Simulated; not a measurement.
Reaction (ligand exchange at the Se–C bond): `OC(F)([SiH3])[SeH]` + H₂Se → `[SeH][SeH]` + `OC(F)[SiH3]`

Isolated molecules relaxed with PBE0-D4/def2-TZVP; ΔE leaves out vibrations. CCSD(T)/CBS is the MP2 limit (def2-TZVPP, def2-QZVPP) plus CCSD(T) − MP2 in def2-TZVPP, frozen cores. DFT in def2-TZVPP. B3LYP here is the variant with VWN-RPA as its local correlation; programs differ in this. HSE06 is defined as in plane-wave codes. For Se outer-core shells are correlated without core-valence functions, which leaves a few kJ/mol of doubt a bond. Scalar relativity is left out up to krypton. One conformer a species, not always the lowest.

```
             level  ΔE (kJ/mol)  difference from CCSD(T)/CBS
            PBE-D4        -43.7                         -2.2
           BLYP-D4        -46.5                         -5.0
         r2SCAN-D4        -41.4                          0.1
      CAM-B3LYP-D4        -47.1                         -5.6
              BLYP        -56.7                        -15.2
             B3LYP        -57.6                        -16.1
           r2SCANh        -44.8                         -3.3
             HSE06        -52.0                        -10.5
         CAM-B3LYP        -51.5                        -10.0
           LC-ωPBE        -47.7                         -6.2
RPA@PBE/def2-TZVPP        -39.0                          2.5
       HF/def2-SVP        -65.1                        -23.6
  CCSD(T)/def2-SVP        -37.2                          4.3
     HF/def2-TZVPP        -67.8                        -26.3
   CCSD/def2-TZVPP        -43.5                         -2.0
     MP2/CBS(def2)        -39.5                          2.0
       CCSD(T)/CBS        -41.5                            0
```

Largest T1 diagnostic among the species: 0.012.

At CCSD(T), def2-SVP lies +4.4 kJ/mol from the extrapolated value and def2-TZVPP +2.6 kJ/mol. The D4 term adds +7.8 kJ/mol with B3LYP and +4.2 kJ/mol with PBE0; it sums over pairs of atoms, weighted by their polarisabilities, and B3LYP, whose exchange is more repulsive, gets the larger term.

CCSD(T)/CBS has its own doubt, a few kJ/mol and more with outer-core shells, so smaller differences from it don't rank the levels.

Wall-clock times of runs on species here (3 to 10 atoms): BLYP-D4/def2-TZVPP single point (4 runs), 0.5 to 3 s each; LC-wPBE/def2-TZVPP single point (4 runs), 0.72 to 3.2 s each; CAM-B3LYP-D4/def2-TZVPP single point (4 runs), 0.98 to 3.9 s each; r2SCAN-D4/def2-TZVPP single point (4 runs), 1.3 to 6 s each; MP2/def2-QZVPP single point (3 runs), 9 to 26 s each; PBE0-D4/def2-TZVP vibrational analysis (4 runs), 4.5 s to 2.7 min each. They ran on 2 to 4 threads of various AMD EPYC and Arm Neoverse processors. The hosts were shared, and the program was a development build.
